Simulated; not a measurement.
Results of a calculation; reference values are marked as such.
Db4+, configuration [Xe] 4f14 5d10 5f14 6s1 6p6 6d1 7p1 (not the ground configuration). Level of theory: Dirac Kohn-Sham, BLYP, spin-unpolarised, spherical densities, finite nucleus; open shells fill j = l - 1/2 first; Fermi nuclear charge, rms radius 5.96 fm (estimated from 0.836 A^(1/3) + 0.57 fm) (a radial shooting solver on a logarithmic mesh with Libxc functionals).

Normalised radial functions P(r) = r R(r) (large component), r in bohr:

r           5f5/2
0.001661   0.0000
0.002251   0.0000
0.003075   0.0000
0.004201   0.0000
0.00574    0.0001
0.007841   0.0002
0.01071    0.0005
0.01464    0.0016
0.01999    0.0044
0.02731    0.0121
0.03702    0.0307
0.05057    0.0745
0.06909    0.1639
0.09439    0.3168
0.129      0.5123
0.1762     0.6433
0.2407     0.5236
0.3288     0.0393
0.4492    -0.6440
0.6088    -1.1113
0.8317    -1.1247
1.136     -0.7962
1.552     -0.4133
2.121     -0.1527
2.897     -0.0365
3.958     -0.0047
5.407     -0.0003
7.387     0.0000

5f5/2: eigenvalue -71.840 eV, 1 radial node at r = 0.335 bohr, <r> = 0.871 bohr, 90 % of the charge inside 1.34 bohr.

The calculation behind this needed 0.21 s of wall time on one thread (processor not recorded).
